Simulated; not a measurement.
Born–Oppenheimer molecular dynamics of C$_{2}$H$_{8}$BNO (13 atoms, charge 0, multiplicity 1). It starts from a rough guess of a transition structure, not a stationary point.

Theory: UKS PBE0-D4/STO-3G.

* ensemble: NVE (velocity Verlet)
* time step: 0.5 fs
* steps asked: 150
* starting velocities drawn for: 300 K
* seed: 135241

Frames 1 fs apart, positions in Å, forces in eV/Å.

Velocities at 50.0 fs (Å/ps):

```
B -0.78 -4.67 17.55
N -1.32 -13.04 -14.21
C 10.10 15.54 2.57
O 1.92 -6.29 4.62
C -7.60 10.04 -6.83
H -23.41 -55.86 -1.15
H -0.14 3.22 -7.16
H -20.11 -9.72 42.37
H 10.27 4.30 8.68
H 12.27 39.32 -1.90
H -12.66 15.55 -12.65
H 7.98 17.52 -33.24
H -7.78 11.99 -8.34
```

```xyz
13
Properties=species:S:1:pos:R:3:forces:R:3 time_fs=50.0 energy_less_start_eV=-0.964 T=978
B 0.263 1.007 -0.611 7.20 -1.39 0.64
N 0.860 -0.692 0.199 -0.40 0.27 -3.69
C -0.219 -1.740 0.010 0.60 0.97 -1.33
O -1.004 0.905 -0.778 -6.83 0.07 -1.88
C -0.621 1.958 0.195 0.50 0.03 -1.01
H 1.053 -0.452 1.134 0.64 0.45 3.62
H 1.143 1.027 -1.398 -0.16 0.39 0.28
H 1.799 -0.898 -0.293 -1.58 -0.21 0.82
H -0.312 -2.570 0.703 0.49 -0.21 0.99
H -1.197 -1.226 -0.085 0.34 0.15 0.12
H 0.036 -2.154 -0.967 -0.35 -0.37 -0.40
H -0.735 3.001 -0.147 -0.36 -0.21 0.07
H -1.112 1.730 1.110 -0.10 0.05 1.76
13
Properties=species:S:1:pos:R:3:forces:R:3 time_fs=51.0 energy_less_start_eV=-1.083 T=1059
B 0.265 1.002 -0.593 7.13 -1.29 0.19
N 0.858 -0.705 0.183 -1.32 1.65 -0.86
C -0.209 -1.724 0.012 -0.32 -0.15 -1.82
O -1.004 0.898 -0.774 -6.53 0.10 -1.77
C -0.628 1.968 0.188 0.47 0.14 -0.99
H 1.033 -0.505 1.150 0.44 0.38 2.51
H 1.141 1.032 -1.403 -0.35 0.34 0.60
H 1.773 -0.909 -0.248 0.33 -0.67 -0.39
H -0.299 -2.566 0.716 0.47 0.31 0.50
H -1.183 -1.186 -0.086 0.51 -0.10 0.25
H 0.021 -2.140 -0.981 -0.43 -0.31 -0.01
H -0.729 3.017 -0.180 -0.37 -0.64 0.30
H -1.120 1.742 1.110 -0.03 0.23 1.49
13
Properties=species:S:1:pos:R:3:forces:R:3 time_fs=52.0 energy_less_start_eV=-1.112 T=1080
B 0.274 0.996 -0.575 6.08 -1.17 -0.10
N 0.856 -0.716 0.168 -2.16 3.34 3.04
C -0.199 -1.708 0.013 -1.25 -1.44 -2.18
O -1.008 0.892 -0.771 -5.55 0.23 -1.47
C -0.635 1.978 0.180 0.28 -0.20 -0.52
H 1.017 -0.555 1.188 0.11 0.19 0.13
H 1.137 1.040 -1.403 -0.33 0.29 0.72
H 1.751 -0.927 -0.207 2.48 -1.19 -1.47
H -0.282 -2.559 0.733 0.41 0.81 -0.02
H -1.164 -1.147 -0.085 0.51 -0.26 0.36
H 0.003 -2.129 -0.995 -0.46 -0.25 0.36
H -0.726 3.027 -0.210 -0.39 -0.83 0.45
H -1.128 1.757 1.124 0.27 0.48 0.73
13
Properties=species:S:1:pos:R:3:forces:R:3 time_fs=53.0 energy_less_start_eV=-1.068 T=1050
B 0.288 0.988 -0.557 4.34 -1.03 -0.23
N 0.852 -0.726 0.154 -1.40 4.52 5.45
C -0.190 -1.694 0.012 -2.13 -2.63 -2.38
O -1.015 0.886 -0.769 -4.14 0.42 -1.04
C -0.642 1.988 0.171 0.12 -0.88 0.07
H 1.001 -0.603 1.229 -0.06 0.22 -1.78
H 1.130 1.052 -1.396 -0.10 0.24 0.64
H 1.751 -0.956 -0.179 3.01 -1.33 -1.67
H -0.261 -2.544 0.751 0.30 1.08 -0.41
H -1.141 -1.111 -0.080 0.31 -0.32 0.42
H -0.020 -2.121 -1.006 -0.44 -0.22 0.58
H -0.727 3.029 -0.235 -0.39 -0.74 0.48
H -1.134 1.776 1.145 0.60 0.67 -0.14
13
Properties=species:S:1:pos:R:3:forces:R:3 time_fs=54.0 energy_less_start_eV=-1.070 T=1051
B 0.306 0.980 -0.540 2.27 -0.86 -0.22
N 0.847 -0.732 0.144 1.44 4.85 5.89
C -0.183 -1.681 0.009 -2.91 -3.49 -2.42
O -1.025 0.880 -0.767 -2.59 0.61 -0.54
C -0.649 1.997 0.163 0.12 -1.74 0.54
H 0.986 -0.649 1.253 -0.05 0.42 -2.66
H 1.121 1.065 -1.383 0.25 0.20 0.40
H 1.779 -0.997 -0.167 1.33 -0.82 -1.03
H -0.237 -2.520 0.764 0.14 1.03 -0.58
H -1.114 -1.077 -0.072 -0.04 -0.29 0.43
H -0.047 -2.115 -1.011 -0.36 -0.24 0.61
H -0.732 3.024 -0.257 -0.39 -0.42 0.39
H -1.135 1.802 1.165 0.79 0.75 -0.81
13
Properties=species:S:1:pos:R:3:forces:R:3 time_fs=55.0 energy_less_start_eV=-1.044 T=1033
B 0.326 0.971 -0.522 0.26 -0.66 -0.14
N 0.844 -0.735 0.138 4.54 4.58 5.18
C -0.178 -1.672 0.003 -3.51 -3.82 -2.36
O -1.037 0.875 -0.766 -1.13 0.76 -0.04
C -0.655 2.005 0.155 0.31 -2.58 0.76
H 0.970 -0.691 1.252 0.08 0.69 -2.61
H 1.115 1.080 -1.366 0.63 0.18 0.08
H 1.819 -1.046 -0.164 -0.89 0.01 -0.30
H -0.212 -2.485 0.772 -0.05 0.68 -0.49
H -1.088 -1.047 -0.059 -0.44 -0.23 0.39
H -0.077 -2.111 -1.011 -0.24 -0.30 0.43
H -0.740 3.015 -0.274 -0.35 0.01 0.22
H -1.127 1.835 1.177 0.80 0.69 -1.12
13
Properties=species:S:1:pos:R:3:forces:R:3 time_fs=56.0 energy_less_start_eV=-0.971 T=982
B 0.346 0.961 -0.505 -1.42 -0.43 -0.11
N 0.843 -0.735 0.135 6.42 4.01 3.76
C -0.175 -1.665 -0.004 -3.85 -3.48 -2.22
O -1.049 0.870 -0.765 0.11 0.85 0.41
C -0.662 2.011 0.147 0.65 -3.19 0.65
H 0.954 -0.726 1.226 0.30 0.95 -1.68
H 1.115 1.097 -1.349 0.90 0.15 -0.17
H 1.851 -1.095 -0.165 -2.34 0.77 0.14
H -0.187 -2.445 0.776 -0.23 0.08 -0.17
H -1.066 -1.018 -0.043 -0.75 -0.20 0.32
H -0.110 -2.110 -1.007 -0.12 -0.40 0.09
H -0.752 3.007 -0.289 -0.29 0.38 0.03
H -1.112 1.874 1.179 0.63 0.51 -1.04
13
Properties=species:S:1:pos:R:3:forces:R:3 time_fs=57.0 energy_less_start_eV=-0.893 T=927
B 0.365 0.951 -0.488 -2.57 -0.17 -0.28
N 0.847 -0.732 0.135 6.81 3.32 1.64
C -0.176 -1.661 -0.012 -3.96 -2.55 -1.98
O -1.061 0.865 -0.763 1.10 0.86 0.80
C -0.667 2.014 0.141 1.06 -3.40 0.18
H 0.942 -0.752 1.185 0.56 1.12 0.12
H 1.124 1.115 -1.333 0.94 0.10 -0.25
H 1.862 -1.136 -0.164 -2.82 1.29 0.29
H -0.165 -2.403 0.778 -0.38 -0.60 0.26
H -1.051 -0.992 -0.023 -0.87 -0.25 0.21
H -0.144 -2.112 -1.002 0.00 -0.50 -0.30
H -0.767 3.001 -0.304 -0.18 0.52 -0.09
H -1.092 1.918 1.171 0.30 0.25 -0.59
13
Properties=species:S:1:pos:R:3:forces:R:3 time_fs=58.0 energy_less_start_eV=-0.825 T=880
B 0.382 0.941 -0.471 -3.19 0.14 -0.68
N 0.855 -0.727 0.136 5.90 2.67 -0.74
C -0.180 -1.659 -0.022 -3.84 -1.38 -1.51
O -1.072 0.861 -0.762 1.85 0.82 1.11
C -0.672 2.014 0.134 1.47 -3.18 -0.56
H 0.934 -0.768 1.146 0.78 1.14 2.29
H 1.141 1.135 -1.319 0.75 0.00 -0.09
H 1.845 -1.165 -0.161 -2.42 1.50 0.18
H -0.146 -2.368 0.783 -0.48 -1.09 0.55
H -1.044 -0.968 -0.002 -0.79 -0.41 0.06
H -0.178 -2.120 -1.000 0.11 -0.54 -0.59
H -0.783 3.001 -0.320 -0.03 0.36 -0.12
H -1.068 1.964 1.157 -0.10 -0.02 0.10
13
Properties=species:S:1:pos:R:3:forces:R:3 time_fs=59.0 energy_less_start_eV=-0.808 T=868
B 0.396 0.930 -0.454 -3.37 0.48 -1.24
N 0.867 -0.720 0.137 3.89 2.29 -1.94
C -0.188 -1.659 -0.034 -3.52 -0.43 -0.74
O -1.083 0.858 -0.759 2.38 0.72 1.33
C -0.676 2.013 0.127 1.75 -2.67 -1.24
H 0.935 -0.773 1.127 0.84 1.05 3.46
H 1.165 1.154 -1.306 0.38 -0.15 0.21
H 1.807 -1.181 -0.156 -1.13 1.27 -0.18
H -0.132 -2.342 0.792 -0.55 -1.22 0.45
H -1.045 -0.947 0.020 -0.58 -0.62 -0.12
H -0.211 -2.133 -1.003 0.21 -0.46 -0.64
H -0.799 3.004 -0.337 0.15 0.00 -0.06
H -1.046 2.011 1.144 -0.44 -0.26 0.73
13
Properties=species:S:1:pos:R:3:forces:R:3 time_fs=60.0 energy_less_start_eV=-0.829 T=880
B 0.407 0.921 -0.439 -3.29 0.81 -1.82
N 0.882 -0.711 0.136 0.98 2.34 -0.81
C -0.198 -1.658 -0.046 -3.02 0.09 0.25
O -1.091 0.855 -0.756 2.74 0.57 1.45
C -0.679 2.008 0.119 1.81 -2.06 -1.45
H 0.943 -0.768 1.141 0.72 0.95 2.53
H 1.193 1.172 -1.291 -0.02 -0.31 0.51
H 1.758 -1.184 -0.153 1.01 0.49 -0.81
H -0.123 -2.328 0.805 -0.62 -1.00 -0.03
H -1.052 -0.933 0.041 -0.35 -0.79 -0.32
H -0.242 -2.150 -1.012 0.32 -0.23 -0.43
H -0.814 3.007 -0.354 0.33 -0.40 0.01
H -1.027 2.055 1.138 -0.59 -0.46 0.94
13
Properties=species:S:1:pos:R:3:forces:R:3 time_fs=61.0 energy_less_start_eV=-0.754 T=829
B 0.415 0.912 -0.425 -3.09 1.08 -2.29
N 0.898 -0.701 0.135 -2.00 2.63 1.57
C -0.210 -1.658 -0.058 -2.35 0.24 1.20
O -1.099 0.852 -0.752 2.95 0.39 1.46
C -0.679 2.003 0.109 1.66 -1.46 -1.00
H 0.958 -0.754 1.178 0.57 0.81 0.39
H 1.221 1.187 -1.271 -0.37 -0.44 0.70
H 1.718 -1.183 -0.158 3.14 -0.52 -1.45
H -0.120 -2.323 0.819 -0.67 -0.63 -0.66
H -1.062 -0.926 0.059 -0.18 -0.87 -0.50
H -0.270 -2.169 -1.026 0.42 0.09 -0.06
H -0.826 3.006 -0.371 0.48 -0.67 0.05
H -1.014 2.094 1.141 -0.55 -0.65 0.60
```

Of the whole run (75 fs, mean temperature of the second half 902 K): The conserved energy stayed within 0.41 meV per atom of its start (net change -0.0049 meV per atom), so the integration is sound. The system heated up, since it started high on the potential surface and ran downhill. A run of 0.075 ps of so small a system gives no equilibrium averages. The orbitals stay closed-shell, which can raise the energy where a bond breaks towards radicals; this wasn't checked here. Limits of this set-up: minimal basis.

Time of the run: 7.2 min on 1 thread of Arm Neoverse V2 (shared host), peak memory 0.13 GiB.
